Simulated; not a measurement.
`[NH2][Ta]([OH])([OH])=[S]` and `[CH3][Ta]([OH])([OH])=[S]` differ in one atom or group.

PBE0-D4/def2-TZVP geometries, multiplicity 1. Each molecule was computed in one conformer, which needn't be the lowest.

Elements past krypton have def2 core potentials.

```csv
property,`[NH2][Ta]([OH])([OH])=[S]`
HOMO–LUMO gap (B3LYP/def2-TZVPP) / eV,5.86
HOMO–LUMO gap (PBE0/def2-TZVPP) / eV,6.31
LUMO energy (PBE0/def2-TZVPP) / eV,-1.08
LUMO energy (ωB97M-V/def2-TZVPP) / eV,1.00
size of the dipole moment (B3LYP/def2-TZVPP) / D,2.04
HOMO energy (PBE/def2-TZVPP) / eV,-6.22
```

(1) What does the change do to each property? (Estimate.)

## Answers

(1) The calculation gave: 
```tsv
property	`[CH3][Ta]([OH])([OH])=[S]`	shift
HOMO–LUMO gap (B3LYP/def2-TZVPP) / eV	5.81	-0.05
HOMO–LUMO gap (PBE0/def2-TZVPP) / eV	6.27	-0.04
LUMO energy (PBE0/def2-TZVPP) / eV	-1.16	-0.08
LUMO energy (ωB97M-V/def2-TZVPP) / eV	0.93	-0.07
size of the dipole moment (B3LYP/def2-TZVPP) / D	1.90	-0.14
HOMO energy (PBE/def2-TZVPP) / eV	-6.28	-0.06
```

The zero-point energy changes by 26.9 kJ/mol with +3 modes. Dipoles are sizes alone; their direction can turn.

B3LYP here is the variant with VWN-RPA as its local correlation; programs differ in this.

Wall-clock times of runs on species here (9 to 10 atoms): PBE0-D4/def2-TZVPP single point (2 runs), 4 to 5.5 s each on 2 to 4 threads; PBE0-D4/def2-TZVP vibrational analysis (2 runs), 80 s to 2.9 min each on 2 to 4 threads, plus one NVIDIA H100 GPU for one of the runs. The processor was AMD EPYC 7R13 (where recorded). Some hosts and some GPUs were shared with other jobs. The program was a development build.
